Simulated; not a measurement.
Charge is removed step by step from the 7s up level of Rf3+, starting from [Rn] 5f14 7s(up 1, down 0). Method: scalar-relativistic Kohn-Sham, r2SCAN, spin-polarised, spherical densities, finite nucleus; meta-GGA in the generalised Kohn-Sham scheme; Fermi nuclear charge, rms radius 5.95 fm (estimated from 0.836 A^(1/3) + 0.57 fm); computed with a radial shooting solver on a logarithmic mesh with Libxc functionals.

| removed (e) | E - E(0) (eV) | eigenvalue (eV) | E minus straight line (eV) |
|---|---|---|---|
| 0 | 0.000 | -28.496 | 0.000 |
| 0.125 | 3.613 | -29.351 | -0.351 |
| 0.25 | 7.332 | -30.193 | -0.596 |
| 0.375 | 11.156 | -31.016 | -0.737 |
| 0.5 | 15.080 | -31.805 | -0.777 |
| 0.625 | 19.101 | -32.568 | -0.720 |
| 0.75 | 23.216 | -33.315 | -0.569 |
| 0.875 | 27.423 | -34.035 | -0.326 |
| 1 | 31.713 | -34.606 | 0.000 |

Removing the whole electron costs 31.713 eV by Delta-SCF, against 28.496 eV from minus the eigenvalue at the starting occupation. Slater's transition state (half an electron removed) gives 31.805 eV. Integrating minus the eigenvalue over the occupation (Janak's theorem) gives 31.734 eV. In this scalar-relativistic scheme the density is built from large components alone, so the theorem holds only approximately. The mean slope of the eigenvalue, de/dn, is 6.11 eV per electron. Ionisation energy of Rf3+ in the NIST Atomic Spectra Database: 31.87 eV (theoretical).

Beside tabulated values, note that scalar-relativistic runs lack spin-orbit coupling.

Time and hardware: 9 timed runs behind this needed 0.39 to 0.47 s of wall time each (median 0.42 s), on one thread (processor not recorded).
